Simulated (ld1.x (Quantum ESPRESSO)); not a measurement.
## phosphorus (P): excitation energies, all-electron against PAW

ld1.x (Quantum ESPRESSO) 7.5 input, shortened:

```
&input
   title='P', zed=15., rel=1, dft='WC', iswitch=3,
   config='[Ne] 3s2 3p3'
 /
 &inputp
   pseudotype=3, lpaw=.true., tm=.true., lloc=-1, rcloc=0.55,
   nlcc=.true., new_core_ps=.true.,
   which_augfun='PSQ', rmatch_augfun_nc=.true.
 /
4
2S  1  0   2.00   0.00  0.70  0.75  0.0
3S  2  0   2.00   0.00  0.70  0.75  0.0
2P  2  1   6.00   0.00  0.90  1.05  0.0
3P  3  1   3.00   0.00  0.90  1.05  0.0
 &test
   configts(1)='2s2 2p6 3s2 3p3'
 /
```

Energies are relative to the spin-unpolarised reference configuration 2s2 2p6 3s2 3p3; without spin polarisation the order of configurations can differ from experiment.

Its overlap operator is not positive definite in a basis up to 400 Ry (lowest eigenvalue p -0.88), so the file is unfit for use: the generalised eigenproblem breaks down once the basis is large enough, and its test numbers describe a broken file.

| valence configuration | charge | ΔE all-electron (eV) | error AE − PS (meV) |
| --- | --- | --- | --- |
| 2s2 2p6 3s2 3p2 | +1 | 9.706 | +2.1 |
| 2s2 2p6 3s2 3p1 | +2 | 28.846 | +13 |
| 2s2 2p6 3s2 3p0 | +3 | 58.603 | +50 |
| 2s2 2p6 3s1 3p0 | +4 | 110.594 | +74 |
| 2s2 2p6 3s1 3p3 | +1 | 18.815 | +39 |
| 2s2 2p5 3s2 3p3 | +1 | 140.321 | +2812 |
| 2s2 2p6 3s2 3p3.3 | -0.3 | -1.298 | +0.1 |

The ghost test of this file was not conclusive.

Time and hardware: the calculation behind this took 1.4 s of wall time on one thread (processor not recorded).
